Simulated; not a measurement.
Cf IV, 95 electrons, occupied as [Rn] 5f8 6f1 (not the ground configuration). All-electron calculation, Dirac Kohn-Sham, PBE, spin-unpolarised, spherical densities, finite nucleus; open shells are shared between the two j in proportion to 2j + 1; Fermi nuclear charge, rms radius 5.84 fm (estimated from 0.836 A^(1/3) + 0.57 fm). Program: a radial shooting solver on a logarithmic mesh with Libxc functionals.

Unscreened Slater integrals over Kohn-Sham orbitals (cm^-1). Large and small components are both included.

integral          value
F0(6f7/2,6f7/2)   44358
F2(6f7/2,6f7/2)   24339
F4(6f7/2,6f7/2)   16348
F6(6f7/2,6f7/2)   12137
F0(6f7/2,6f5/2)   44571
F2(6f7/2,6f5/2)   24435
F4(6f7/2,6f5/2)   16399
G2(6f7/2,6f5/2)   24429
G4(6f7/2,6f5/2)   16396
G6(6f7/2,6f5/2)   12167
F0(6f7/2,5f7/2)   56926
F2(6f7/2,5f7/2)  8225.6
F4(6f7/2,5f7/2)  3120.9
F6(6f7/2,5f7/2)  1866.6
G0(6f7/2,5f7/2)  2095.5
G2(6f7/2,5f7/2)  2324.1
G4(6f7/2,5f7/2)  1803.5
G6(6f7/2,5f7/2)  1410.6
F0(6f7/2,5f5/2)   57002
F2(6f7/2,5f5/2)  8011.6
F4(6f7/2,5f5/2)  3030.7
G2(6f7/2,5f5/2)  2312.0
G4(6f7/2,5f5/2)  1784.0
G6(6f7/2,5f5/2)  1393.5
F0(6f5/2,6f5/2)   44789
F2(6f5/2,6f5/2)   24540
F4(6f5/2,6f5/2)   16458
F0(6f5/2,5f7/2)   57416
F2(6f5/2,5f7/2)  8349.1
F4(6f5/2,5f7/2)  3142.3
G2(6f5/2,5f7/2)  2256.7
G4(6f5/2,5f7/2)  1762.9
G6(6f5/2,5f7/2)  1381.7
F0(6f5/2,5f5/2)   57491
F2(6f5/2,5f5/2)  8124.8
F4(6f5/2,5f5/2)  3044.4
G0(6f5/2,5f5/2)  2017.0
G2(6f5/2,5f5/2)  2239.5
G4(6f5/2,5f5/2)  1740.5
F0(5f7/2,5f7/2)  181560
F2(5f7/2,5f7/2)   90749
F4(5f7/2,5f7/2)   59428
F6(5f7/2,5f7/2)   43693
F0(5f7/2,5f5/2)  183700
F2(5f7/2,5f5/2)   91837
F4(5f7/2,5f5/2)   60163
G2(5f7/2,5f5/2)   91696
G4(5f7/2,5f5/2)   60087
G6(5f7/2,5f5/2)   44192
F0(5f5/2,5f5/2)  185930
F2(5f5/2,5f5/2)   93030
F4(5f5/2,5f5/2)   60986

Timing: the run behind this took 0.2 s of wall time on one thread (processor not recorded).
